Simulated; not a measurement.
def2 core potentials replace the inner electrons of Sn.

Cartesian coordinates (Å):
```xyz
41

Sn     2.3147     0.0004     1.2734
O      1.0278     1.7316     1.0231
Sn    -1.0767     1.9572     1.2624
O     -1.8841     0.0002     0.9975
Sn    -1.0767    -1.9568     1.2623
O      1.0278    -1.7310     1.0231
O      1.9827     0.0003    -0.8432
Sn     1.1894     1.9558    -1.1055
O     -0.9080     1.6919    -0.8545
Sn    -2.1743     0.0002    -1.1217
O     -0.9077    -1.6914    -0.8546
Sn     1.1897    -1.9553    -1.1054
O      4.0506     1.4338     0.9528
O      3.2442     2.7036    -0.7749
C      4.1080     2.3478     0.0806
H      5.0681     2.9275     0.0574
O      0.7938     4.1126    -0.7903
O     -0.7100     4.1159     0.9326
C      0.0385     4.6575     0.0670
H      0.0310     5.7777     0.0579
O     -3.1359     2.6923     0.9266
O     -3.8569     1.4061    -0.8194
C     -3.9681     2.3210     0.0481
H     -4.9384     2.8804     0.0370
O     -3.8563    -1.4066    -0.8202
O     -3.1355    -2.6924     0.9262
C     -3.9674    -2.3217     0.0471
H     -4.9372    -2.8820     0.0353
O     -0.7099    -4.1155     0.9324
O      0.7934    -4.1121    -0.7908
C      0.0381    -4.6570     0.0664
H      0.0301    -5.7772     0.0569
O      3.2440    -2.7040    -0.7733
O      4.0504    -1.4336     0.9540
C      4.1074    -2.3486     0.0828
H      5.0667    -2.9297     0.0612
H     -1.2036     2.1419     2.9660
H     -1.2034    -2.1414     2.9660
H      1.3108     2.1463    -2.8078
H     -2.3689     0.0004    -2.8285
H      1.3119    -2.1460    -2.8076
```
Charge 0, spin multiplicity 2.

### Question
What highest occupied spin orbital, total energy and dipole moment does PBE0-D3(BJ)/def2-SVP // PBE-D3(BJ)/def2-SVP run with an electronic-structure code give?

### Answer

```json
{
  "highest_occupied_spin_orbital": "-6.67 eV",
  "total_energy": "-2872.8090 Ha",
  "dipole_moment": "0.30 D"
}
```
